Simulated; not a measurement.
Question: The mean radii <r> (bohr) of the occupied orbitals of an atom or ion are listed with their occupations. Method: Dirac Kohn-Sham, relativistic LDA (MacDonald-Vosko exchange, VWN5 correlation), spin-unpolarised, spherical densities, finite nucleus; Fermi nuclear charge, rms radius of each element as measured or else 0.836 A^(1/3) + 0.57 fm; computed with a radial shooting solver on a logarithmic mesh with Libxc functionals.

| orbital | occ. | <r> |
|---|---|---|
| 1s1/2 | 2 | 0.01512 |
| 2s1/2 | 2 | 0.06282 |
| 2p1/2 | 2 | 0.05126 |
| 2p3/2 | 4 | 0.06063 |
| 3s1/2 | 2 | 0.1622 |
| 3p1/2 | 2 | 0.1528 |
| 3p3/2 | 4 | 0.1692 |
| 3d3/2 | 4 | 0.1464 |
| 3d5/2 | 6 | 0.1513 |
| 4s1/2 | 2 | 0.3346 |
| 4p1/2 | 2 | 0.3308 |
| 4p3/2 | 4 | 0.3571 |
| 4d3/2 | 4 | 0.3461 |
| 4d5/2 | 5 | 0.3535 |

Name the element and its charge. Open shells, if any, fill j = l - 1/2 first.

Answer: Z = 86, radon, charge +41: Rn41+ in [Kr] 4d9. The 1s radius gives Z: for a bare nucleus <r> = (2 gamma + 1)/(2Z) with gamma = sqrt(1 - (Z/c)^2), 0.01487 bohr for Z = 86, and screening makes it slightly larger (0.01512 here). The occupations add up to 45, and the charge is Z minus that.

Run time: the run behind this took 0.1 s on one thread (processor not recorded).
